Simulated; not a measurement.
## Isomers

Structures of C2H3BS, closed shell, relaxed at PBE0-D4/def2-TZVP (vibrations not checked; lower isomers may exist, and structures with a doubtful reference or unclear bonds are left out). Program: an electronic-structure code. Basis: def2-TZVPP. Cores are frozen in the correlated methods. B3LYP uses VWN-RPA correlation.

(1) Rank them by CCSD(T) energy, lowest first, and give each one's height above the lowest. Links in brackets join atoms within 1.22 times the sum of their covalent radii (1.1 for two metals). (Judge from chemistry; the value comes from the calculation.)
A.
C₂H₃BS ([CH][C][BH][SH])
```
7
angstrom
C -1.5934 -0.0332 -0.9103
C -0.6991 0.0651 -0.1049
B 0.4149 0.1887 0.9021
S 2.1107 -0.1477 0.4979
H -2.3854 -0.1188 -1.6182
H 0.2112 0.5210 2.0286
H 1.9412 -0.4751 -0.7951
```
B.
C₂H₃BS ([CH2][CH][B][S])
```
7
angstrom
C -0.3288 0.8618 -0.1300
C -0.0582 -0.3203 0.4283
B 0.1250 -1.5777 -0.3846
S 0.3202 -2.9185 -1.2523
H -0.4305 0.9747 -1.2041
H -0.4579 1.7581 0.4677
H 0.0344 -0.3824 1.5106
```
C.
C₂H₃BS ([BH][C]1[CH2][S]1)
```
7
angstrom
B 0.4175 -1.6183 -0.2603
S 0.4227 0.7120 1.5412
C 0.1705 -0.3367 0.1427
C -0.3530 1.0161 -0.0502
H 0.1894 1.6773 -0.7196
H -1.4307 1.1486 -0.0310
H 0.6362 -2.7210 -0.5926
```
D.
a complex of BHS ([BH][S]) + C₂H₂ (C#C)
```
7
angstrom
C -2.0141 0.0060 -0.6288
C -1.3501 -0.8518 -0.1214
B 1.3537 0.7786 1.0120
S 2.1517 -0.4622 1.6333
H -2.6078 0.7655 -1.0812
H 0.7864 1.7031 0.5636
H -0.7560 -1.6116 0.3309
```

(2) Do PBE-D4, r2SCAN-D4, PBE0-D4, B3LYP-D4, wB97M-V, HF, MP2 give the same order? (A judgement: the text doesn't fix the answer.)

The T1 diagnostic stays at or below 0.017. The restricted Hartree–Fock reference is unstable towards an unrestricted one at one or more of these structures.

For scale, one of the runs: CCSD(T)/def2-TZVPP, 177 basis functions, launched by `dft run in.yaml --threads 2 --pin off --events-out ev --progress --plain --max-ram 4352MiB`. The run took 29 s on 2 CPU threads of an Arm Neoverse V2 (shared host), with 1.6 GiB of host memory at its peak.

## Answers

(1) Computed: B (0.0 kJ/mol), A (107.3 kJ/mol), D (203.1 kJ/mol), C (307.0 kJ/mol). Heights count from the lowest.

(2) Computed: All do.
